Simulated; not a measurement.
Np76+, configuration [Ne] 3s2 3p5 (the NIST ground configuration). Method: scalar-relativistic Kohn-Sham, SCAN, spin-polarised, spherical densities, finite nucleus; open shells are filled with parallel spins first (spin-orbit coupling, left out, can overturn this in heavy ions); meta-GGA in the generalised Kohn-Sham scheme; Fermi nuclear charge, rms radius 5.7436 fm; computed with a radial shooting solver on a logarithmic mesh with Libxc functionals.

Unscreened Slater integrals over Kohn-Sham orbitals (cm^-1). They are taken over the spin-up orbitals.

F0(3p,3p): 1421500
F2(3p,3p): 706370
F0(3p,3s): 1427000
G1(3p,3s): 927860
F0(3p,2p): 1883900
F2(3p,2p): 489060
G0(3p,2p): 198820
G2(3p,2p): 219960
F0(3s,3s): 1436100
F0(3s,2p): 1872100
G1(3s,2p): 200540
F0(2p,2p): 3841200
F2(2p,2p): 1804400

Derived for the open shells (J is the average intra-shell exchange parameter used in DFT+U). 3p: J = F2/5 = 141300 cm^-1.

Cost: the calculation behind this took 0.14 s (wall time) on one thread (processor not recorded).
